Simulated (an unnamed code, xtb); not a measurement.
PBE against B3LYP (VWN5) for C2H6OSi2 (SMILES C1=C[SiH2][SiH2]O1), multiplicity 1. Each level is taken at its own relaxed geometries (xtb for GFN2-xTB; the unnamed code for the rest; where no basis is named, def2-TZVP; DFT functionals carry a dispersion term only where D3 is named).

The structure compared is the lowest at B3LYP (VWN5) among those that both levels reach and that pass the checks made (modes over 15 cm⁻¹, clear bonding, no singlet with degenerate open orbitals and, where defined, T1 under 0.022 for singlets or 0.03 for open shells and <S²> within 0.1 of the pure value). Its geometry at B3LYP (VWN5):

```xyz
11

C     -0.0437     1.4984    -0.3174
C     -1.1514     0.7539    -0.1779
Si    -0.8819    -1.0494     0.2075
Si     1.4264    -0.6243     0.1549
O      1.2289     1.0271    -0.1975
H     -0.0551     2.5608    -0.5420
H     -2.1078     1.2475    -0.2975
H     -1.4347    -1.4788     1.5162
H     -1.3970    -1.9752    -0.8319
H      2.1890    -0.7309     1.4203
H      2.2272    -1.2289    -0.9348
```
Charge 0, spin multiplicity 1.

```tsv
quantity	GFN2-xTB	PBE	B3LYP (VWN5)	PBE − B3LYP (VWN5)
C#C[SiH2][SiH2]O (C1) above C1=C[SiH2][SiH2]O1 (Cs) (kcal/mol)	-	23.6	17.7	+5.9
mean C–C bond (Å)	1.332	1.352	1.342	+0.010
mean C–H bond (Å)	1.081	1.093	1.084	+0.009
mean C–Si bond (Å)	1.881	1.865	1.864	+0.002
mean O–C bond (Å)	1.344	1.365	1.362	+0.003
mean O–Si bond (Å)	1.662	1.718	1.700	+0.018
mean Si–H bond (Å)	1.465	1.496	1.483	+0.013
mean Si–Si bond (Å)	2.307	2.346	2.348	-0.001
highest mode (cm⁻¹)	3100	3121	3182	-61
harmonic zero-point energy (kcal/mol)	42.95	43.37	44.84	-1.47
```

A dash: that level gave no like point that passes the checks.

Energy differences are electronic, without zero-point terms. The ab initio and DFT runs are restricted. Only some starts were tried; other isomers or loose complexes may lie lower. Modes are matched by rank, not by symmetry. 

B3LYP (VWN5) is itself an approximate functional, so these are differences between two approximations. Differences are taken before rounding.
Bonds are judged by distance (1.2 times the sum of covalent radii, 1.32 for bridging hydrogen, 1.5 where pieces are held stiffly; atoms across a flat four-ring of two O, N, S or halogen bridges, and doubly bridged s-block atoms, are not joined).
